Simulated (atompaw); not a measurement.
## What one change does to a pseudopotential (Cm, PAW (atompaw))

```json
{"Element": "curium (Cm)", "Generator": "atompaw 4.2.0.5", "Type": "PAW", "Functional": "PBE", "Relativity": "scalar-relativistic", "Frozen core": "[Xe] 4f14 5d10", "Valence charge": "18", "Reference configuration": "5f7 6s2 6p6 6d1 7s2 7p0", "Partial waves": "6s (bound): rc 1.65 bohr; 7s (bound): rc 2.70 bohr; 6p (bound): rc 2.35 bohr; 7p (bound, empty): rc 2.55 bohr; 6d (bound): rc 2.90 bohr; 6d channel at 0.65 Ry: rc 2.90 bohr; 5f (bound): rc 2.90 bohr; 5f channel at 4.65 Ry: rc 2.90 bohr", "Local potential": "bessel scheme, radius 2.15 bohr", "Core correction": "smooth core density matched at 2.65 bohr", "Augmentation charge": "sinc compensation charge, radius 2.20 bohr; PAW radius 2.90 bohr; waves and projectors: custom polynom2 7 10 vanderbiltortho"}
```

Change: wave 5f (bound): rc 2.90 bohr becomes 5f (bound): rc 2.02 bohr.

Cutoffs: the cutoffs (Ry, on a coarse ladder) from which the occupation-weighted sum of valence levels, in a spherical-Bessel basis at the reference potential, stays within 10 and 1 mRy of its value at 400 Ry; they do not see the model core or the augmentation charge, which bear on the density cutoff.

What does the change do?

The potential gets harder (30 Ry and 55 Ry → 35 Ry and 140 Ry); neither file shows a bound ghost.

| quantity | base | changed |
| --- | --- | --- |
| cutoff, loose | 30 Ry | 35 Ry |
| cutoff, tight | 55 Ry | 140 Ry |
| loose cutoff by channel (10 mRy a level) | s 10 Ry, p 15 Ry, d 10 Ry, f 12 Ry | s 10 Ry, p 15 Ry, d 10 Ry, f 25 Ry |
| bound ghosts | none | none |
| s: phases at 2.92 bohr within 0.05 rad from the reference energy up to (Ry; the scan ends near 5) | 3.8 | 3.8 |
| p: phases at 2.92 bohr within 0.05 rad from the reference energy up to (Ry; the scan ends near 5) | 1.0 | 1.0 |
| d: phases at 2.92 bohr within 0.05 rad from the reference energy up to (Ry; the scan ends near 5) | 3.1 | 3.1 |
| f: phases at 2.92 bohr within 0.05 rad from the reference energy up to (Ry; the scan ends near 5) | -0.5 | -0.5 |
| lowest overlap eigenvalue by channel | s 0.36, p 0.27, d 0.89, f 1.00 | s 0.36, p 0.27, d 0.89, f 1.00 |

 The cutoffs see the waves, projectors and local potential, not the compensation charge or the core.

Of two timed runs behind this, the shorter took 13 s of wall time and the longer 14 s, on one thread (processor not recorded).
